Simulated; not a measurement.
Th4+, 86 electrons, occupied as [Rn]. Calculated with a radial shooting solver on a logarithmic mesh with Libxc functionals: scalar-relativistic Kohn-Sham, r2SCAN, spin-polarised, spherical densities, finite nucleus; meta-GGA in the generalised Kohn-Sham scheme; Fermi nuclear charge, rms radius 5.7848 fm.

Normalised radial functions P(r) = r R(r), r in bohr:

```
   r/bohr * 5d, o 6s (the largest magnitude, 1.13, reaches the edge; | marks zero, & curves that meet)
0.0005572                             *o
0.0008651                             *o
 0.001343                             * o
 0.002086                             * o
 0.003239                             *  o
 0.005029                             *  o
 0.007746                             *  o
  0.01203                             * o
  0.01867                            o|*
    0.029                         o   |  *
  0.04502                         o   |     *
   0.0699                             |o        *
   0.1085                             |     o   *
   0.1685                           * o
   0.2617              *     o        |
   0.4063                        *    |   o
   0.6259                             |           o         *
   0.9718                  o          |                          *
    1.509      o                      |          *
    2.343                   o         | *
    3.638                            o*
    5.648                             &
```

5d: eigenvalue -125.61 eV, 2 radial nodes at r = 0.161, 0.443 bohr, <r> = 0.928 bohr, 90 % of the charge inside 1.35 bohr. 6s: eigenvalue -79.260 eV, 5 radial nodes at r = 0.0160, 0.0655, 0.168, 0.372, 0.816 bohr, <r> = 1.53 bohr, 90 % of the charge inside 2.16 bohr.

Run time: the run behind this took 0.41 s on one thread (processor not recorded).
